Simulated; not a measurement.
Kinetic energies: the exact non-interacting value of the Kohn-Sham orbitals and orbital-free approximations, as 100 (|E| - |E exact|)/|E exact|, negative where the magnitude is too small. Species: Lr2+ [Rn] 5f14 7s1; Tb32+ [Ar] 3d10 4s2 4p3. Method: non-relativistic Kohn-Sham, PBE, spin-polarised, spherical densities, point nucleus; computed with a radial shooting solver on a logarithmic mesh with Libxc functionals. Every spin shell is full or empty, so the densities are truly spherical. Functionals are evaluated on that one density, not self-consistently.

| functional | Lr2+ | Tb32+ |
|---|---|---|
| exact (hartree) | 33556.3 | 10673.4 |
| Thomas-Fermi | -4.24 | -5.13 |
| von Weizsacker | -67.50 | -59.51 |
| TF + vW | +28.26 | +35.36 |
| TF + vW/9 | -0.63 | -0.63 |
| TF + vW/5 | +2.26 | +2.97 |
| LC94 | +0.04 | +0.10 |
| Thakkar | -0.84 | -0.58 |
| Pearson | -0.76 | -0.89 |
| LKT | +14.48 | +18.72 |
| DePristo-Kress | -0.19 | -0.08 |
| Ernzerhof | -0.45 | -0.34 |

Run times: of two timed runs behind this, the shorter needed 0.23 s of wall time and the longer 0.51 s, on one thread (processor not recorded).
